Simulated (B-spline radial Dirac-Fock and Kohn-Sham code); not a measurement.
Model: Dirac-Fock ΔSCF + Breit + QED. Program: a radial atomic solver. Free neutral atoms.

Q: Order these X-ray lines by photon energy, lowest first.
A. Pb Lγ6
B. Ac Lβ7
C. Lr Lβ2
D. Mo Kβ2''
E. La Kβ2''
F. Ru Kα1

A: A (15178.5 eV), B (15591.5 eV), F (19277.8 eV), D (19960.5 eV), C (21240.7 eV), E (38701.9 eV).

Values without a named source are computed, but for edge energies of neutral atoms, which are taken from tables.
